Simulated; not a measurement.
Reactions of CH₄BClSe (`C[Se]BCl`).

Calculated with an electronic-structure code (gas phase, PBE0-D4/def2-TZVP geometries, no zero-point term in ΔE). CBS: MP2 limit from def2 TZ/QZ plus the TZ coupled-cluster correction, frozen cores. This one scheme is used for every species. DFT in def2-TZVPP. B3LYP here is the variant with VWN-RPA as its local correlation; programs differ in this. def2 core potentials past Kr. For Ga, Ge, In, Se outer-core shells are correlated without core-valence functions, which leaves a few kJ/mol of doubt a bond. Scalar relativity is left out up to krypton. One conformer a species, not always the lowest.

```json
{"reaction": "`C[Se]BCl` + `N=CCS` → `C[Se]C=N` + `SCBCl`", "MP2/CBS(def2) (kJ/mol)": "81", "B3LYP-D4 (kJ/mol)": "72", "CCSD(T)/CBS(def2) (kJ/mol)": "80"}
{"reaction": "`C[Se]BCl` + `C=[CH][GaH][F]` → `C=CBCl` + `C[Se][GaH][F]`", "MP2/CBS(def2) (kJ/mol)": "-49", "B3LYP-D4 (kJ/mol)": "-60", "CCSD(T)/CBS(def2) (kJ/mol)": "-52"}
{"reaction": "`C[Se]BCl` + `[Cl][InH2]` → `C[Se][InH][Cl]` + `BCl`", "MP2/CBS(def2) (kJ/mol)": "-36", "B3LYP-D4 (kJ/mol)": "-31", "CCSD(T)/CBS(def2) (kJ/mol)": "-33"}
{"reaction": "`C[Se]BCl` + `CCO` → `CCOBCl` + `C[SeH]`", "MP2/CBS(def2) (kJ/mol)": "-59", "B3LYP-D4 (kJ/mol)": "-72", "CCSD(T)/CBS(def2) (kJ/mol)": "-63"}
{"reaction": "`C[Se]BCl` + `[CH3][Ge]([NH2])([F])[Cl]` → `C[Se][Ge]([CH3])([F])[Cl]` + `NBCl`", "MP2/CBS(def2) (kJ/mol)": "-94", "B3LYP-D4 (kJ/mol)": "-105", "CCSD(T)/CBS(def2) (kJ/mol)": "-93"}
{"reaction": "`C[Se]BCl` + `CNC(O)F` → `CNBCl` + `C[Se]C(O)F`", "MP2/CBS(def2) (kJ/mol)": "-35", "B3LYP-D4 (kJ/mol)": "-43", "CCSD(T)/CBS(def2) (kJ/mol)": "-35"}
```

Largest T1 diagnostic: 0.014, for `C=[CH][GaH][F]`.

Wall times of runs on species here (4 to 12 atoms): PBE0-D4/def2-TZVPP single point (19 runs), 0.55 to 8.5 s each on 2 to 4 threads, plus one NVIDIA H100 GPU for one of the runs; PBE0-D4/def2-TZVP vibrational analysis (16 runs), 3.1 s to 5 min each on 2 to 4 threads. They ran on various Arm Neoverse and Intel Xeon processors (where recorded). Some hosts and some GPUs were shared, so the times are rough. The program was a development build.
